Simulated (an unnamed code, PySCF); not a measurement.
Energy difference R1 + R2 → P1, each structure at its B3LYP-D3(BJ)/def2-TZVP stationary point, reached from a drawn start (curvature not checked).
R1, H2O (SMILES O) (charge 0, multiplicity 1):
```tsv
atom	x (Å)	y (Å)	z (Å)
O	0.0000	0.0000	0.3896
H	0.0000	0.7650	-0.1949
H	0.0000	-0.7650	-0.1949
```
R2: CH2O3 (SMILES O=C(O)O), charge 0, multiplicity 1.
P1, CH4O4 (SMILES O.O=C(O)O) (charge 0, multiplicity 1):
```xyz
9

O      1.1055    -0.2775    -0.3746
C      0.1319     0.2596    -1.1289
O      0.2945     1.0291    -2.0337
O     -1.0447    -0.2141    -0.6985
H      1.9443     0.0875    -0.6904
H     -1.7292     0.1866    -1.2528
O     -0.1465    -0.2433     2.4290
H     -1.0148    -0.4232     2.0542
H      0.4589    -0.4047     1.6958
```

P less R. No zero-point or thermal terms. One arrangement of each flexible species, with no search for the lowest. No counterpoise correction.

Codes used: unnamed code (Gaussian orbitals); PySCF for the D3/D4 terms. All values are computed, each at the level named.

Q: One of these levels gives -0.52 kcal/mol for the reaction energy. Name it.
A. revPBE/def2-TZVPPD
B. PBE/def2-TZVPPD
C. HF/aug-cc-pVQZ
D. PBE0-D4/def2-TZVPPD

A: A, revPBE/def2-TZVPPD. The others give -1.01 (HF/aug-cc-pVQZ), -2.10 (PBE/def2-TZVPPD), -2.75 (PBE0-D4/def2-TZVPPD)

The unnamed code is a first-principles code.
